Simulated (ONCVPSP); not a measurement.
## Plane-wave convergence, ONCV potential for Au (Z = 79)

- Element: Au
- Generator: ONCVPSP 4.0.1
- Type: optimised norm-conserving Vanderbilt (ONCV)
- Functional: PBEsol
- Relativity: scalar-relativistic
- Frozen core: [Kr] 4d10 4f14
- Valence charge: 19
- Reference configuration: 5s2 5p6 5d10 6s1
- Partial waves: 5s+6s: rc 1.70 bohr, ncon 5, nbas 8, qcut 8.2 1/bohr, 2 projectors; 5p: rc 1.65 bohr, ncon 4, nbas 9, qcut 8.7 1/bohr, 1 projector; 5d: rc 1.55 bohr, ncon 5, nbas 9, qcut 7.3 1/bohr, local
- Local potential: the d channel
- Core correction: Teter function, fcfact 3.75, rcfact 1.4

For each optimised wave give the share of its norm inside rc, the residual kinetic energy above qcut (Ha) and the cutoffs (Ha) for errors of 10, 1, 0.1 and 0.01 mHa per electron.

```csv
wave,norm inside rc,residual KE,10 mHa,1 mHa,0.1 mHa,0.01 mHa
5s,0.984,1.0e-05,20.3,25.6,29.7,35.3
6s,0.105,9.0e-06,16.5,23.9,29.0,34.2
5p,0.928,3.7e-07,11.6,18.4,27.9,32.3
5d,0.551,2.1e-05,15.9,20.1,23.7,49.5
```

The occupied waves need 26 Ha and 30 Ha for 1 and 0.1 mHa.

Cost: the ONCVPSP run behind this needed 6.9 s on one thread (processor not recorded).
